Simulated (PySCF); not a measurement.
These 8 structures share the formula C10H12. Method: PBE0-D3(BJ)/def2-SVP geometry optimisation, gas phase (PySCF 2.14.0). One conformer each; no zero-point energy, no entropy. No frequencies were run at this level. Point groups hold within 0.08 Å.

Question: Order them by energy at this level, lowest first, and give relative energies in kcal/mol.
A. `[CH2:1]=[CH:2][c:3]1[cH:4][cH:5][cH:6][c:7]([CH2:8][CH3:9])[cH:10]1` with C1–C2–C3–C4 179°, C6–C7–C8–C9 -90°
B. `[CH2:1]=[CH:2][CH2:3][CH2:4][c:5]1[cH:6][cH:7][cH:8][cH:9][cH:10]1` with C1–C2–C3–C4 118°, C2–C3–C4–C5 179°, C3–C4–C5–C6 -89°
C. `CC1=C[C@@H]2C=C[C@H]1C=C2C`
D. `[CH2:1]=[CH:2][c:3]1[cH:4][cH:5][cH:6][cH:7][c:8]1[CH2:9][CH3:10]` with C1–C2–C3–C4 -27°, C7–C8–C9–C10 102° (o-ethylstyrene)
E. `[CH:1]#[C:2]/[CH:3]=[CH:4]/[C@:5]12[CH2:6][CH2:7][C@H:8]([CH2:9]1)[CH2:10]2` with C3–C4–C5–C6 -119°
F. `[CH3:1][C:2]([CH3:3])=[CH:4][c:5]1[cH:6][cH:7][cH:8][cH:9][cH:10]1` with C2–C4–C5–C6 -143° ((2-methylpropenyl)benzene)
G. `[CH2:1]=[C:2]([CH3:3])[c:4]1[cH:5][cH:6][cH:7][c:8]([CH3:9])[cH:10]1` with C1–C2–C4–C5 26°
H. `C#C[C@@H]1C[C@H]2C=C[C@@H]1CC2`

Answer: F (0.0), G (0.4), A (2.3), D (3.4), B (7.5), C (33.9), H (46.2), E (69.4).

As drawn, the lowest has an aromatic ring, which the highest lacks; the highest has a four-membered ring, a C≡C bond and a quaternary carbon, which the lowest lacks. Neighbours under 2.5 kcal/mol apart (CC(C)=Cc1ccccc1 and C=C(C)c1cccc(C)c1; C=C(C)c1cccc(C)c1 and C=Cc1cccc(CC)c1; C=Cc1cccc(CC)c1 and C=Cc1ccccc1CC) can change places with a better method, another conformer or zero-point energy.

```
                        SMILES      E (Eh)  E rel (kcal/mol)  dipole (D)  point group       A, B, C (MHz)
               CC(C)=Cc1ccccc1  -387.55384               0.0        0.73           C1  3377, 746.0, 641.4
             C=C(C)c1cccc(C)c1  -387.55320               0.4        0.70           C1  2425, 950.7, 703.0
               C=Cc1cccc(CC)c1  -387.55014               2.3        0.49           C1  2062, 943.6, 683.5
                 C=Cc1ccccc1CC  -387.54838               3.4        0.38           C1   1614, 1350, 786.5
                 C=CCCc1ccccc1  -387.54194               7.5        0.12           C1  3992, 598.3, 548.6
    CC1=C[C@@H]2C=C[C@H]1C=C2C  -387.49976              33.9        0.21           C2    2262, 1228, 1125
C#C[C@@H]1C[C@H]2C=C[C@@H]1CC2  -387.48018              46.2        0.62           C1    2483, 1146, 1139
   C#C/C=C/[C@]12CC[C@H](C1)C2  -387.44328              69.4        1.19           C1  4188, 653.9, 635.1
```

Q: As an exercise, what shares would exp(−E/RT) give at 298.15 K from these electronic energies alone (no entropy, no degeneracies)?

A: RT = 0.592 kcal/mol: CC(C)=Cc1ccccc1 65.3 %, C=C(C)c1cccc(C)c1 33.2 %, C=Cc1cccc(CC)c1 1.3 %, C=Cc1ccccc1CC 0.2 %, C=CCCc1ccccc1 under 0.1 %, CC1=C[C@@H]2C=C[C@H]1C=C2C under 0.1 %, C#C[C@@H]1C[C@H]2C=C[C@@H]1CC2 under 0.1 %, C#C/C=C/[C@]12CC[C@H](C1)C2 under 0.1 %.

Cost: 8 timed runs behind this (PBE0-D3(BJ)/def2-SVP geometry optimisation; inputs of 22 atoms) took 83 s to 7.5 min of wall time each (median 2.4 min), on one thread of Arm Neoverse N1 or Intel Xeon Platinum 8375C (where recorded). Some hosts were shared, so the times are rough.
